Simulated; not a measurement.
Species: Al15As15H36 rod of 6 cages, charge 0, multiplicity 1, gas phase. Level: PBE-D3(BJ)/def2-SVP.  1 Ha = 27.2114 eV.

```csv
state (all at the geometry of the parent),total energy (Ha)
"parent, N electrons",-37184.80274
N − 1 electrons,-37184.56084
N + 1 electrons,-37184.87259
```

The Kohn–Sham HOMO–LUMO gap of the parent is 1.74 eV, and the atom farthest from the centroid lies 9.2 Å from it.

### Question
Work out the vertical ionisation energy, the vertical electron affinity and the fundamental gap. Read what the fundamental gap exceeds the Kohn–Sham gap by as a charging energy e²/C, and give C and the radius of a conducting sphere of that capacitance.

### Answer
IE = E(N − 1) − E(N) = 0.24190 Ha = 6.58 eV. EA = E(N) − E(N + 1) = 0.06985 Ha = 1.90 eV. Both are measured against an electron at rest far away. Fundamental gap IE − EA = 4.68 eV. The basis has no diffuse functions, which puts the anion too high, so the affinity is too small and the gap too large. Charging energy U = 4.68 − 1.74 = 2.94 eV. C = e²/U = 0.1602 aF·eV / 2.94 eV = 0.054 aF. A sphere has C = 4πε₀R, so R = 14.40 eV·Å / U = 4.9 Å, against 9.2 Å to the farthest nucleus. The reading is a model: it holds as far as a semilocal functional adds the electron as a classical charge, and a dielectric around the species lowers U.
